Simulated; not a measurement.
CH₆CuOP⁺, that is Cu(PH3)(OMe) with one electron fewer. The state is a doublet with charge 1. Geometry PBE0-D4/def2-SVP, that of the neutral singlet; atoms count from 1.

```xyz
10

Cu   -0.293    0.290   -0.357
P     0.192    0.260   -2.449
H     1.529    0.518   -2.850
H    -0.453    1.153   -3.346
H     0.000   -0.932   -3.196
O    -0.749    0.364    1.364
C    -0.184   -0.267    2.441
H    -0.224   -1.381    2.395
H    -0.706    0.009    3.384
H     0.890   -0.014    2.613
```

(1) Estimate the Mulliken populations from the PBE0/def2-TZVP orbitals of the program.

(2) Where does the spin sit?

(3) And the Mayer bond orders between bonded heavy atoms (over 0.3)?

Answers

(1) 
| atom | charge (e) | spin (α − β) | d electrons |
| --- | --- | --- | --- |
| Cu1 | 0.20 | 0.13 | 9.73 |
| P2 | 0.04 | -0.01 | – |
| H3 | 0.17 | 0.00 | – |
| H4 | 0.17 | 0.00 | – |
| H5 | 0.17 | 0.00 | – |
| O6 | -0.16 | 0.74 | – |
| C7 | -0.19 | -0.02 | – |
| H8 | 0.21 | 0.08 | – |
| H9 | 0.19 | 0.00 | – |
| H10 | 0.20 | 0.08 | – |
Mulliken values and Mayer orders depend strongly on the basis.

(2) Summed by element: Cu 0.13, P -0.01, H 0.17, O 0.74, C -0.02, of 1 unpaired in all. Largest on single atoms: O6 0.74, Cu1 0.13, H8 0.08.

(3) Cu1–P2 0.94 (2.15 Å); Cu1–O6 0.80 (1.78 Å); O6–C7 0.98 (1.37 Å).
